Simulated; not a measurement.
Cost and result for the atomization energy of CH3BN2O, SMILES `N#CB(N)O` (8 atoms, 7 bonds).

```xyz
8

N     1.859    1.608   -0.863
C     1.049    0.919   -0.425
B    -0.041   -0.001    0.207
N    -0.770   -0.849   -0.620
O    -0.271    0.032    1.549
H    -0.629   -0.900   -1.612
H    -1.483   -1.460   -0.260
H     0.285    0.651    2.025
```

Charge 0, multiplicity 1. All single points use the PBE0-D4/def2-TZVP geometry. It is one conformer, not always the lowest. Program: an electronic-structure code. All runs use 2 threads of an Arm Neoverse V1 on a shared host. Times are those of one run each, without the atoms' runs, and a repeat can differ threefold. Electronic energies, without spin–orbit coupling; frozen cores. CCSD(T)/CBS adds CCSD(T) − MP2 in def2-TZVPP to the MP2 limit, and its time is that of the two runs behind it. T1 = 0.013. HSE06 is the plane-wave form, built on full-range PBE exchange.

CCSD(T)/CBS is a level of theory with its own doubt, some kJ/mol a heavy atom from the limit and from the frozen cores, so smaller differences don't rank the functionals.

```tsv
level	functions	wall time
BLYP-D4/def2-TZVPP	197	2.1 s
PBE-D4/def2-TZVPP (with forces)	197	2.4 s
BHLYP-D4/def2-TZVPP	197	2.7 s
HSE06-D4/def2-TZVPP	197	3 s
CAM-B3LYP-D4/def2-TZVPP	197	3.1 s
CCSD(T)/def2-SVP	85	3.5 s
r2SCAN-D4/def2-TZVPP (with forces)	197	4.4 s
PBE-QIDH/def2-TZVPP	197	5.5 s
B97M-V/def2-TZVPP	197	7.5 s
ωB97M-V/def2-TZVPP (with forces)	197	10 s
MP2/def2-QZVPP	375	18 s
CCSD(T)/def2-TZVPP	197	77 s
CCSD(T)/CBS(def2)	–	95 s
```

Question: What atomization energy does each give, and how far from CCSD(T)/CBS? (Estimate.)

Answer: Computed: 
```csv
level,atomization (kJ/mol),difference from CCSD(T)/CBS,per bond
BLYP-D4/def2-TZVPP,3656.5,73.3,10.5
PBE-D4/def2-TZVPP (with forces),3734.8,151.6,21.7
BHLYP-D4/def2-TZVPP,3442.6,-140.6,-20.1
HSE06-D4/def2-TZVPP,3611.4,28.2,4.0
CAM-B3LYP-D4/def2-TZVPP,3627.1,43.9,6.3
CCSD(T)/def2-SVP,3382.8,-200.4,-28.6
r2SCAN-D4/def2-TZVPP (with forces),3592.0,8.8,1.3
PBE-QIDH/def2-TZVPP,3558.9,-24.3,-3.5
B97M-V/def2-TZVPP,3594.5,11.3,1.6
ωB97M-V/def2-TZVPP (with forces),3620.1,36.9,5.3
MP2/def2-QZVPP,3666.2,83.0,11.9
CCSD(T)/def2-TZVPP,3472.7,-110.5,-15.8
CCSD(T)/CBS(def2),3583.2,0.0,0.0
```

From BLYP to BHLYP (50 % exact exchange), in def2-TZVPP and without D4, the atomization energy moves by −200.1 kJ/mol: exact exchange takes away binding that semilocal exchange gives to molecules. The D4 term adds +19.9 kJ/mol with B3LYP and +10.4 kJ/mol with PBE0; it sums over pairs of atoms, weighted by their polarisabilities, and B3LYP, whose exchange is more repulsive, gets the larger term. At CCSD(T), def2-SVP lies −200.4 kJ/mol from the extrapolated value and def2-TZVPP −110.4 kJ/mol: correlation converges slowly with the basis, and small sets miss more of it in the bonded molecule than in its fragments.

B3LYP here is the variant with VWN-RPA as its local correlation; programs differ in this.
